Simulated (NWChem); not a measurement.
|  | SMILES | formula | geometry optimised at |
|---|---|---|---|
| A | [Br][InH][Br] | InHBr2 | PBE0/def2-SVP |
| B | [OH][AlH][Cl] | AlH2OCl | PBE0/def2-SVP |
| C | [SiH3][Se]S | SiH4SeS | PBE0/def2-SVP |
| D | C1[Si](OC1)(Cl)Cl | C2H4Cl2OSi | PBE0/def2-SVP |

Task: Rank by static isotropic polarisability, lowest first, as NWChem gives it at B3LYP/def2-SVPD; def2 core potentials past Kr. Flexible species stand in one conformer each, which need not be the lowest.

Result: B (44.0 bohr³), D (76.3 bohr³), C (80.9 bohr³), A (83.7 bohr³)
